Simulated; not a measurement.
Valence configurations of Po. Calculated with a radial shooting solver on a logarithmic mesh with Libxc functionals: scalar-relativistic Kohn-Sham, PBE, spin-polarised, spherical densities, finite nucleus; open shells are filled with parallel spins first (spin-orbit coupling, left out, can overturn this in heavy ions); Fermi nuclear charge, rms radius 5.5628 fm. Energies are relative to [Hg] 6p4; eigenvalues in eV for spin up.

| valence | E (eV) | moment (Bohr magnetons) | e(4f) | e(5d) | e(6p) | e(6s) |
|---|---|---|---|---|---|---|
| [Hg] 6p4 | 0.000 | 2 | -173.07 | -33.245 | -6.109 | -17.307 |
| [Xe] 4f14 5d10 6s1.5 6p4.5 | 5.692 | 2 | -173.97 | -34.104 | -6.436 | -17.874 |
| [Xe] 4f14 5d10 6s1 6p5 | 11.425 | 2 | -174.86 | -34.950 | -6.759 | -18.432 |
| [Xe] 4f14 5d9.5 6s2 6p4.5 | 14.416 | 2 | -176.32 | -35.709 | -6.524 | -18.252 |
| [Xe] 4f14 5d10 6p6 | 23.775 | 0 | -176.55 | -36.304 | -6.868 | - |
| [Xe] 4f14 5d9 6s2 6p5 | 29.551 | 2 | -179.57 | -38.147 | -6.921 | -19.164 |
| [Xe] 4f14 5d8 6s2 6p6 | 61.947 | 2 | -186.06 | -42.967 | -7.679 | -20.913 |
| [Xe] 4f13 5d10 6s2 6p5 | 177.43 | 2 | -194.62 | -39.806 | -6.928 | -19.269 |
| [Xe] 4f13 5d9.5 6s2 6p5.5 | 194.40 | 2 | -197.93 | -42.281 | -7.313 | -20.162 |
| [Xe] 4f12 5d10 6s2 6p6 | 373.88 | 2 | -216.75 | -46.511 | -7.696 | -21.146 |

NIST lists [Hg] 6p4 as the ground configuration; this level of theory agrees among the configurations tried. The energies are those of spherical high-spin densities, not of single terms.

Run times: 10 timed runs behind this took 0.18 to 0.21 s of wall time each (median 0.2 s), on one thread (processor not recorded).
